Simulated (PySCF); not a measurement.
Geometry:
```csv
atom,x (Å),y (Å),z (Å)
In1,0.002,0.020,-0.653
P2,-0.003,-0.053,2.235
H3,0.629,0.970,2.993
H4,0.569,-1.153,2.931
H5,-1.239,-0.038,2.936
C6,2.178,0.022,-0.841
H7,2.459,-0.017,-1.905
H8,2.627,-0.853,-0.346
H9,2.618,0.935,-0.412
C10,-1.090,1.904,-0.800
H11,-1.195,2.188,-1.860
H12,-0.556,2.721,-0.289
H13,-2.101,1.820,-0.375
C14,-1.084,-1.864,-0.852
H15,-2.054,-1.826,-0.333
H16,-0.504,-2.710,-0.454
H17,-1.286,-2.067,-1.916
```

[PySCF 2.14: shieldings: GIAO KT2/pcSseg-1 (def2-TZVP on In); PBE0-D3(BJ)/def2-SVP geometry; a single conformation; equivalent nuclei averaged; in vacuum; scalar relativity only through the core potential]

Shifts are taken against calculated references (same method and geometry level): TMS for $^{13}$C (σ = 183.22 ppm) and $^{1}$H (σ = 31.18 ppm); H3PO4 for $^{31}$P (σ = 325.43 ppm).

| atoms | nucleus | count | δ (ppm) |
| --- | --- | --- | --- |
| H7/H8/H9/H11/H12/H13/H15/H16/H17 | $^{1}$H | 9 | ? |
| C6/C10/C14 | $^{13}$C | 3 | -8.0 |
| H3/H4/H5 | $^{1}$H | 3 | ? |
| P2 | $^{31}$P | 1 | -234.4 |

Estimate the values marked ?.

Results:


- H3/H4/H5: 2.72 ppm, hydrogen on a phosphorus bonded to In
- H7/H8/H9/H11/H12/H13/H15/H16/H17: -0.18 ppm, hydrogen on a carbon bonded to In

In is described by an effective core potential, so it has no shielding of its own here; spin–orbit effects on the atoms bonded to it, which can be large, are absent, and the values of these neighbours are rough. Shifts are as computed, not scaled to solution data. Of 1309 compounds with measured shifts, 239 miss one by over three times the rms of a fit or turn the order of signals round; such compounds aren't used in these exercises. Experimental scales use liquid or dissolved standards, which lie at an offset from isolated H3PO4.

Cost: the KT2/pcSseg-1 In:def2-TZVP NMR shielding run behind this (17 atoms in its input) took 38 s of wall time on one thread of Arm Neoverse V1, with a peak memory of 1.1 GiB. The host was shared, so the time is rough.
